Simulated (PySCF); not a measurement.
Converging AtN in the basis (PBE)

PySCF, UKS reference; triplet, unpaired electrons π ↑↑; De to At + N without counterpoise correction.

```
             basis                           relativity  functions  Re (Å)  ωe (cm⁻¹)  De (eV)  μ (D)
cc-pVDZ-PP/cc-pVDZ  scalar-relativistic core potentials         37   2.127        552     2.19  -1.99
          def2-SVP  scalar-relativistic core potentials         40   2.122        556     2.19  -2.13
         def2-SVPD  scalar-relativistic core potentials         55   2.109        571     2.34  -2.02
      x2c-TZVPPall                        spin-free X2C        114   2.067        591     2.46  -2.23
```

(1) How does each smaller set differ from the one with most functions, x2c-TZVPPall?

A positive dipole means At(−)N(+). Spin–orbit coupling is left out, which matters for elements this heavy, above all for dissociation energies. The state is the lowest determinant that a PBE0 search found; another state may lie lower at other levels.

Answers

(1) cc-pVDZ-PP/cc-pVDZ: +6.0 pm, -6.6 % in ωe, -0.27 eV in De; def2-SVP: +5.5 pm, -5.9 % in ωe, -0.27 eV in De; def2-SVPD: +4.2 pm, -3.4 % in ωe, -0.12 eV in De. All at PBE; the set with most functions is neither the basis-set limit nor always the best. The rows treat relativity differently, so the differences are not basis effects alone.
